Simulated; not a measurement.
All-electron atom: Cf2+ in [Rn] 5f9 6d1 (not the ground configuration).

All-electron calculation, scalar-relativistic Kohn-Sham, LDA (Slater exchange, Perdew-Wang correlation), spin-polarised, spherical densities, finite nucleus; open shells are filled with parallel spins first (spin-orbit coupling, left out, can overturn this in heavy ions); Fermi nuclear charge, rms radius 5.84 fm (estimated from 0.836 A^(1/3) + 0.57 fm). Program: a radial shooting solver on a logarithmic mesh with Libxc functionals.

Energy parts (eV):
| part | energy |
|---|---|
| total | -895153.24 |
| kinetic | 1081657.66 |
| electron-nucleus | -2291407.02 |
| Hartree | 328573.46 |
| exchange-correlation | -13977.34 |

Orbitals (lengths in bohr, moments of r in powers of bohr; r(max) is where P^2 peaks; r(90%) holds 90 % of the orbital's charge):
\begin{tabular}{lrrrrrr}
orbital & occ. & eigenvalue (eV) & r(90%) & <r^2> & r(max) & <r^4> \\ \hline
1s down & 1 & -135407.5 & 0.0231 & 0.0002182 & 0.007219 & 1.392e-07 \\
1s up & 1 & -135407.5 & 0.0231 & 0.0002182 & 0.007219 & 1.392e-07 \\
2s up & 1 & -25969.50 & 0.0815 & 0.003231 & 0.04373 & 0.00001844 \\
2s down & 1 & -25969.45 & 0.0815 & 0.003231 & 0.04373 & 0.00001844 \\
2p up & 3 & -21082.80 & 0.0809 & 0.002993 & 0.03807 & 0.00001796 \\
2p down & 3 & -21082.75 & 0.0809 & 0.002993 & 0.03807 & 0.00001795 \\
3s up & 1 & -6702.219 & 0.198 & 0.02072 & 0.1243 & 0.0006486 \\
3s down & 1 & -6701.562 & 0.198 & 0.02072 & 0.1243 & 0.0006486 \\
3p up & 3 & -5365.330 & 0.210 & 0.02280 & 0.1287 & 0.0008132 \\
3p down & 3 & -5364.644 & 0.210 & 0.02280 & 0.1287 & 0.0008131 \\
3d up & 5 & -4312.557 & 0.198 & 0.01909 & 0.1055 & 0.0006334 \\
3d down & 5 & -4311.992 & 0.198 & 0.01909 & 0.1055 & 0.0006333 \\
4s up & 1 & -1782.110 & 0.413 & 0.09432 & 0.2758 & 0.01269 \\
4s down & 1 & -1781.617 & 0.413 & 0.09432 & 0.2759 & 0.01269 \\
4p up & 3 & -1346.328 & 0.453 & 0.1121 & 0.2979 & 0.01823 \\
4p down & 3 & -1345.869 & 0.453 & 0.1120 & 0.2980 & 0.01821 \\
4d up & 5 & -945.9123 & 0.479 & 0.1213 & 0.3004 & 0.02247 \\
4d down & 5 & -945.4055 & 0.479 & 0.1213 & 0.3004 & 0.02243 \\
4f up & 7 & -535.5982 & 0.485 & 0.1159 & 0.2574 & 0.02340 \\
4f down & 7 & -534.9003 & 0.485 & 0.1158 & 0.2575 & 0.02333 \\
5s up & 1 & -422.1178 & 0.830 & 0.3882 & 0.5634 & 0.2104 \\
5s down & 1 & -420.0286 & 0.829 & 0.3870 & 0.5629 & 0.2091 \\
5p up & 3 & -282.9168 & 0.947 & 0.4991 & 0.6296 & 0.3542 \\
5p down & 3 & -280.3524 & 0.946 & 0.4975 & 0.6287 & 0.3521 \\
5d up & 5 & -147.1680 & 1.12 & 0.6766 & 0.7039 & 0.6873 \\
5d down & 5 & -144.2431 & 1.12 & 0.6749 & 0.7025 & 0.6851 \\
6s up & 1 & -75.6007 & 1.83 & 1.850 & 1.180 & 4.916 \\
6s down & 1 & -72.8920 & 1.84 & 1.871 & 1.182 & 5.040 \\
6p up & 3 & -42.4510 & 2.32 & 2.914 & 1.425 & 12.70 \\
6p down & 3 & -40.2889 & 2.35 & 2.977 & 1.433 & 13.32 \\
5f up & 7 & -23.9371 & 1.80 & 1.553 & 0.8659 & 5.028 \\
5f down & 2 & -21.0460 & 1.85 & 1.618 & 0.8651 & 5.682 \\
6d up & 1 & -15.3792 & 3.78 & 7.226 & 2.056 & 86.00 \\
6d down & 0 & -14.0625 & 3.93 & 7.740 & 2.100 & 100.5 \\
\end{tabular}

The highest occupied level is 6d up at -15.379 eV. The density falls to 0.001 e/bohr^3 at r = 3.82 bohr. The spin density at the nucleus is -28.86 e/bohr^3 (1s -0.07, 2s -4.49, 3s -17.18, 4s 12.49, 5s -63.31, 6s 43.70). Spin moment in Bohr magnetons: 6. The electron density at the nucleus is 1.144e+07 e/bohr^3 (large components only).

Run on one thread of a shared host, so times are rough (Intel(R) Xeon(R) Platinum 8488C): 0.35 s of CPU time, 0.38 s wall, 15 iterations on 2299 mesh points.
